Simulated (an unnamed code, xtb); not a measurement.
PBE against B3LYP (VWN5) for Si(Me)2(NMe2)2, multiplicity 1. Each level is taken at its own relaxed geometries (xtb for GFN2-xTB; the unnamed code for the rest; where no basis is named, def2-SVP; DFT functionals carry a dispersion term only where D3 is named).

The structure compared is the lowest at B3LYP (VWN5) among those that both levels reach and that pass the checks made (modes over 15 cm⁻¹, clear bonding, no singlet with degenerate open orbitals and, where defined, T1 under 0.022 for singlets or 0.03 for open shells and <S²> within 0.1 of the pure value). Its geometry at B3LYP (VWN5):

```xyz
27

C     -0.5081    -2.0007    -1.8006
N     -0.7466    -1.0198    -0.7627
C     -2.1033    -1.0506    -0.2500
Si     0.3027     0.3373    -0.3953
C     -0.3014     1.9606    -1.1552
C      2.0198    -0.0459    -1.0896
N      0.2963     0.5196     1.3496
C      0.6003    -0.6142     2.2018
C      0.3226     1.7841     2.0544
H     -0.7184    -3.0277    -1.4377
H     -1.1485    -1.8441    -2.6959
H      0.5383    -1.9817    -2.1370
H     -2.8618    -0.8154    -1.0277
H     -2.3584    -2.0513     0.1542
H     -2.2212    -0.3259     0.5704
H     -1.2916     2.2568    -0.7710
H     -0.3961     1.8299    -2.2466
H      0.3941     2.7994    -0.9852
H      2.7147     0.7545    -0.7835
H      2.4218    -0.9973    -0.7037
H      2.0373    -0.0911    -2.1914
H      1.6226    -0.5643     2.6349
H     -0.1061    -0.6777     3.0542
H      0.5162    -1.5545     1.6354
H      1.3213     2.0160     2.4845
H      0.0477     2.6175     1.3925
H     -0.3940     1.7864     2.9011
```
Charge 0, spin multiplicity 1.

```json
[
 {"quantity": "mean C–H bond (Å)", "GFN2-xTB": "1.090", "PBE": "1.113", "B3LYP (VWN5)": "1.106", "PBE − B3LYP (VWN5)": "+0.008"},
 {"quantity": "mean C–Si bond (Å)", "GFN2-xTB": "1.910", "PBE": "1.895", "B3LYP (VWN5)": "1.891", "PBE − B3LYP (VWN5)": "+0.004"},
 {"quantity": "mean N–C bond (Å)", "GFN2-xTB": "1.442", "PBE": "1.449", "B3LYP (VWN5)": "1.449", "PBE − B3LYP (VWN5)": "0.000"},
 {"quantity": "mean N–Si bond (Å)", "GFN2-xTB": "1.733", "PBE": "1.763", "B3LYP (VWN5)": "1.754", "PBE − B3LYP (VWN5)": "+0.008"},
 {"quantity": "highest mode (cm⁻¹)", "GFN2-xTB": "3061", "PBE": "3070", "B3LYP (VWN5)": "3124", "PBE − B3LYP (VWN5)": "-53"},
 {"quantity": "harmonic zero-point energy (kcal/mol)", "GFN2-xTB": "148.25", "PBE": "145.38", "B3LYP (VWN5)": "149.19", "PBE − B3LYP (VWN5)": "-3.81"}
]
```

The ab initio and DFT runs are restricted. Only some starts were tried; other isomers or loose complexes may lie lower. Modes are matched by rank, not by symmetry. 

B3LYP (VWN5) is itself an approximate functional, so these are differences between two approximations. Differences are taken before rounding.
Bonds are judged by distance (1.2 times the sum of covalent radii, 1.32 for bridging hydrogen, 1.5 where pieces are held stiffly; atoms across a flat four-ring of two O, N, S or halogen bridges, and doubly bridged s-block atoms, are not joined).
